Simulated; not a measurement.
An input meant for [OsCp(C5H4Cl)]+ (C10H9ClOs⁺) (charge 1, doublet; scaled by 0.96; with a point charge).

```yaml
crystal:
  periodic: [false, false, false]
  atoms:
    - {symbol: Os, position_ang: [-0.167420, 0.062986, -0.001641]}
    - {symbol: C, position_ang: [0.790638, 0.885405, 1.731174]}
    - {symbol: C, position_ang: [1.097330, -0.463601, 1.617828]}
    - {symbol: C, position_ang: [-0.073810, -1.198800, 1.734253]}
    - {symbol: C, position_ang: [-1.106879, -0.304281, 1.882789]}
    - {symbol: C, position_ang: [-0.572825, 0.987089, 1.879377]}
    - {symbol: H, position_ang: [1.475287, 1.685147, 1.705889]}
    - {symbol: H, position_ang: [2.062738, -0.864549, 1.484619]}
    - {symbol: H, position_ang: [-0.156776, -2.248253, 1.710597]}
    - {symbol: H, position_ang: [-2.125859, -0.555821, 1.981152]}
    - {symbol: H, position_ang: [-1.113976, 1.885664, 1.981833]}
    - {symbol: C, position_ang: [-1.023184, 0.397267, -1.946240]}
    - {symbol: Cl, position_ang: [-2.553104, 0.976995, -2.074148]}
    - {symbol: C, position_ang: [-0.696985, -0.944128, -1.807673]}
    - {symbol: C, position_ang: [0.673847, -0.990423, -1.631869]}
    - {symbol: C, position_ang: [1.166097, 0.309760, -1.624104]}
    - {symbol: C, position_ang: [0.108880, 1.184838, -1.795551]}
    - {symbol: H, position_ang: [-1.359086, -1.757317, -1.895153]}
    - {symbol: H, position_ang: [1.246257, -1.869805, -1.537317]}
    - {symbol: H, position_ang: [2.177056, 0.588408, -1.522991]}
    - {symbol: H, position_ang: [0.151774, 2.233400, -1.872825]}
basis:
  gaussian: {orbitals: def2-TZVP, fitting: {mean_field: def2-universal-jkfit}, point_charges: [{charge: 2.00, position_ang: [6.491, -0.448, 0.757]}]}
total_charge: 1
magnetization: {spin_polarized: true, initial_magnetization: 1}
hamiltonian: {xc: {name: HF}}
correlation: {active_space: {window: {electrons: 40, orbitals: 30}}}
output: {forces: true}
```

```sh
$ dft run in.yaml --threads 2 --pin off --events-out ev --progress --plain --max-ram 32768MiB --backend cuda --devices 0, --max-vram 18GiB
```

Task: Predict how the program answers.

Result: The input was rejected before any iteration.
```
Error: invalid value for `correlation.active_space`: it starts from restricted Hartree–Fock orbitals; set hamiltonian.xc: hf without magnetization.spin_polarized
```

Timing: the run behind this (21 atoms in its input) lasted 0.05 s of wall time on one NVIDIA H100 GPU, with 2 threads of AMD EPYC 7R13. The host and GPU were shared, so the time is rough. The program was a development build.
